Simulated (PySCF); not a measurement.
C₄H₁₄GaN.
SMILES: `CC[N+](C)(C)[GaH3-]`

Torsions of this conformer, `[CH3:1][CH2:2][N+:3]([CH3:4])([CH3:5])[GaH3-:6]`: C1–C2–N3–C4 177°.

The closed-shell ground state was solved at several levels (PySCF, density fitting, gas phase). The structure is a single PBE0-D3(BJ)/def2-SVP conformer in the gas phase; no vibrational or solvent corrections. The calculation is non-relativistic and has no spin–orbit coupling, an omission that weighs most on gallium.

```csv
level,basis functions,total energy (Eh),HOMO (eV),LUMO (eV),gap (eV),dipole (D)
PBE0/def2-SVPD,250,-2139.5353,-7.36,0.25,7.61,4.65
HF/def2-SVPD,250,-2136.9070,-10.40,1.99,12.39,4.81
PBE0/def2-SVP,172,-2139.5216,-7.30,0.84,8.14,4.82
LC-wPBE/def2-SVPD,250,-2139.6898,-10.11,1.81,11.92,4.73
PBE0/6-31G*,130,-2139.6378,-7.31,0.86,8.17,4.86
PBE0/def2-TZVP,287,-2139.9969,-7.37,0.54,7.91,4.66
```

Question: What might LDA/def2-SVPD (250 basis functions) give for the same quantities?

Answer: Total energy -2135.0517 Eh, HOMO -6.21 eV, LUMO -0.64 eV, gap 5.57 eV, dipole 4.58 D.

Question: Over all these levels, which gives the widest orbital gap and which the narrowest?

Answer: HF/def2-SVPD (Hartree–Fock, all exact exchange) has the widest, 12.39 eV, and LDA/def2-SVPD (LDA) the narrowest, 5.57 eV. The two share the basis. From the narrowest to the widest the HOMO moves by -4.19 eV and the LUMO by +2.63 eV.

Question: How much does the basis alone move the frontier levels among the 4 PBE0 rows?

Answer: The HOMO by 0.07 eV and the LUMO by 0.61 eV. By rising basis size (HOMO, LUMO in eV): 6-31G* -7.31, 0.86; def2-SVP -7.30, 0.84; def2-SVPD -7.36, 0.25; def2-TZVP -7.37, 0.54.

Question: In the def2-SVPD basis, how does the gap go with the fixed share of exact exchange?

Answer: LDA (0 %) 5.57 eV; PBE0 (25 %) 7.61 eV; HF (100 %) 12.39 eV. Each rise in the share widens the gap here.

Question: How far do the dipole and the HOMO energy spread over the levels?

Answer: The dipole runs from 4.58 to 4.86 D (mean 4.73 D) and the HOMO from -10.40 to -6.21 eV.

Wall time of the runs with 20 atoms in the input: TDDFT PBE0/6-31G*, 23 s; TDDFT PBE0/def2-SVP, 34 s; TDDFT HF/def2-SVPD, 84 s; TDDFT PBE0/def2-TZVP, 97 s; TDDFT LDA/def2-SVPD, 5.6 min; TDDFT PBE0/def2-SVPD, 8.1 min; TDDFT LC-wPBE/def2-SVPD, 9.6 min. They ran on one thread of Intel Xeon Platinum 8259CL (where recorded). The times give a sense of scale, and aren't a controlled comparison. Some hosts were shared with other jobs, which can slow a run.
